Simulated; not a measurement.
The numbers below are computed, except where a source is named.
Species: Sc I. Configuration: [Ar] 3d1 4s2. Code: a radial shooting solver on a logarithmic mesh with Libxc functionals. Model: scalar-relativistic Kohn-Sham, LDA (Slater exchange, Perdew-Wang correlation), spin-unpolarised, spherical densities, finite nucleus; Fermi nuclear charge, rms radius 3.5459 fm.

Unscreened Slater integrals over Kohn-Sham orbitals (cm^-1).

| integral | value |
|---|---|
| F0(3d,3d) | 112440 |
| F2(3d,3d) | 49158 |
| F4(3d,3d) | 30076 |
| F0(3d,4s) | 65690 |
| G2(3d,4s) | 13037 |
| F0(3d,3p) | 134840 |
| F2(3d,3p) | 60076 |
| G1(3d,3p) | 74429 |
| G3(3d,3p) | 44111 |
| F0(3d,3s) | 138870 |
| G2(3d,3s) | 54930 |
| F0(4s,4s) | 53773 |
| F0(4s,3p) | 69598 |
| G1(4s,3p) | 4203.9 |
| F0(4s,3s) | 70052 |
| G0(4s,3s) | 2880.4 |
| F0(3p,3p) | 169650 |
| F2(3p,3p) | 84731 |
| F0(3p,3s) | 176250 |
| G1(3p,3s) | 116720 |
| F0(3s,3s) | 183670 |

Derived for the open shells (J is the average intra-shell exchange parameter used in DFT+U). 3d: Racah B = F2/49 - 5 F4/441 = 662.2 cm^-1, C = 35 F4/441 = 2387 cm^-1, C/B = 3.60, F4/F2 = 0.612, J = (F2 + F4)/14 = 5660 cm^-1.

Timing: the run behind this took 0.1 s (wall time) on one thread (processor not recorded).
